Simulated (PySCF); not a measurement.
How do the members of this family differ from one of them?

PySCF, wB97X-D/def2-SVPD, density fitting, gas phase; each molecule at its own PBE0-D3(BJ)/def2-SVP geometry, one conformer. Singlet excitations by full TDDFT with frozen cores, triplets by Tamm–Dancoff TDDFT and ionisation energies by ΔSCF, from the lowest of the holes tried. 

Torsions of the conformers computed, which needn't be the lowest (atom-mapped SMILES):
- `[CH:1]#[C:2][GeH2:3][GeH2:4][SiH3:5]`: C2–Ge3–Ge4–Si5 49°
- `[CH3:1]/[N:2]=[CH:3]\[GeH2:4][GeH2:5][SiH3:6]`: N2–C3–Ge4–Ge5 -77°, C3–Ge4–Ge5–Si6 56°
- `[H]/[N:1]=[CH:2]\[GeH2:3][GeH2:4][SiH3:5]`: N1–C2–Ge3–Ge4 -111°, C2–Ge3–Ge4–Si5 -177°
- `[CH3:1][O:2][CH2:3][GeH2:4][GeH2:5][SiH3:6]`: C1–O2–C3–Ge4 -179°, O2–C3–Ge4–Ge5 -8°, C3–Ge4–Ge5–Si6 -40°
- `[CH2:1]=[N:2][GeH2:3][GeH2:4][SiH3:5]`: C1–N2–Ge3–Ge4 1°, N2–Ge3–Ge4–Si5 -69°
- `[CH3:1][N:2]([CH3:3])[GeH2:4][GeH2:5][SiH3:6]`: C1–N2–Ge4–Ge5 71°, N2–Ge4–Ge5–Si6 171°
- `[CH3:1][C:2]#[C:3][GeH2:4][GeH2:5][SiH3:6]`: C3–Ge4–Ge5–Si6 -39°
- `[CH3:1][O:2][B:3]([O:4][CH3:5])[GeH2:6][GeH2:7][SiH3:8]`: C1–O2–B3–O4 179°, O2–B3–O4–C5 0°, O2–B3–Ge6–Ge7 -179°, B3–Ge6–Ge7–Si8 3°
- `[SiH3:1][GeH2:2][GeH2:3][SH:4]`: Si1–Ge2–Ge3–S4 -175°, H–S4–Ge3–Ge2 -57°
- `[F:1][CH2:2][GeH2:3][GeH2:4][SiH3:5]`: F1–C2–Ge3–Ge4 -42°, C2–Ge3–Ge4–Si5 -45°
- `[CH3:1][N:2]([CH3:3])[C:4](=[O:5])[GeH2:6][GeH2:7][SiH3:8]`: C1–N2–C4–O5 179°, N2–C4–Ge6–Ge7 -176°, C4–Ge6–Ge7–Si8 -44°

Reference: `C#[C][GeH2][GeH2][SiH3]`, with HOMO energy -9.35 eV, LUMO energy 1.27 eV, lowest singlet excitation 6.05 eV, lowest triplet excitation 5.06 eV, mean polarisability 118.4 au, dipole moment 0.30 D and vertical ionisation energy 9.46 eV.

Changes against it:

```tsv
molecule	Δ HOMO energy (eV)	Δ LUMO energy (eV)	Δ lowest singlet excitation (eV)	Δ lowest triplet excitation (eV)	Δ mean polarisability (au)	Δ dipole moment (D)	Δ vertical ionisation energy (eV)
[H]/N=[CH]\[GeH2][GeH2][SiH3]	+0.43	-0.61	-1.66	-1.40	+2.2	+1.77	-0.36
C[N](C)[GeH2][GeH2][SiH3]	+1.50	+0.13	-0.85	-0.26	+15.6	+0.23	-1.67
CC#[C][GeH2][GeH2][SiH3]	+0.34	+0.13	-0.09	-0.03	+14.5	+0.83	-0.38
CO[B](OC)[GeH2][GeH2][SiH3]	+0.20	+0.19	+0.09	+0.55	+27.4	+2.56	-0.27
[SiH3][GeH2][GeH2][SH]	+0.50	-0.44	-0.65	-0.12	+3.8	+1.41	-0.41
F[CH2][GeH2][GeH2][SiH3]	-0.15	+0.06	+0.85	+0.99	-7.9	+1.12	+0.16
CN(C)[C](=O)[GeH2][GeH2][SiH3]	+0.40	+0.19	-0.96	-0.50	+28.9	+3.70	-0.59
```

Rows whose labels were lost:

| row | Δ HOMO energy (eV) | Δ LUMO energy (eV) | Δ lowest singlet excitation (eV) | Δ lowest triplet excitation (eV) | Δ mean polarisability (au) | Δ dipole moment (D) | Δ vertical ionisation energy (eV) |
| --- | --- | --- | --- | --- | --- | --- | --- |
| P | +0.13 | +0.24 | +0.69 | +0.97 | +8.6 | +1.72 | -0.17 |
| Q | +0.66 | -0.20 | -1.85 | -1.44 | -1.6 | +1.19 | -0.69 |
| R | +0.69 | -0.56 | -1.87 | -1.57 | +11.7 | +0.86 | -0.71 |

Task: Which row belongs to which of `C/N=[CH]\[GeH2][GeH2][SiH3]`, `CO[CH2][GeH2][GeH2][SiH3]` and `C=[N][GeH2][GeH2][SiH3]`?

Result: P = `CO[CH2][GeH2][GeH2][SiH3]`, Q = `C=[N][GeH2][GeH2][SiH3]` and R = `C/N=[CH]\[GeH2][GeH2][SiH3]`. P and Q are told apart most clearly by the lowest singlet excitation (+0.69 against -1.85 eV); P and R are told apart most clearly by the lowest singlet excitation (+0.69 against -1.87 eV); Q and R are told apart most clearly by the mean polarisability (-1.6 against +11.7 au).

Task: Which row has the smallest HOMO–LUMO gap and which the largest, and does the HOMO or the LUMO shift more there?

Result: Smallest, counted from the reference: `C[N](C)[GeH2][GeH2][SiH3]`, -1.37 eV (HOMO +1.50, LUMO +0.13), the larger shift being that of the HOMO. Largest: `F[CH2][GeH2][GeH2][SiH3]`, +0.21 eV (HOMO -0.15, LUMO +0.06), the larger shift being that of the HOMO.

Task: Fit a straight line for the change of the lowest singlet excitation against that of the lowest triplet excitation over the labelled rows, and test it on P, Q and R.

Result: Over the 7 labelled rows the slope is 1.04 eV/eV, the intercept -0.35 eV, r = 0.97 and the standard error 0.22 eV. P: predicted +0.66, computed +0.69 eV; Q: predicted -1.85, computed -1.85 eV; R: predicted -1.99, computed -1.87 eV. The mean miss is 0.051 eV, against 1.3 eV for guessing the labelled rows' mean: the line carries over to these rows.

Timing: 11 timed runs behind this (TDDFT wB97X-D/def2-SVPD; inputs of 12 to 21 atoms) took 2.1 to 15 min of wall time each (median 4.7 min), on one thread of various Arm Neoverse processors. The hosts were shared with other jobs.
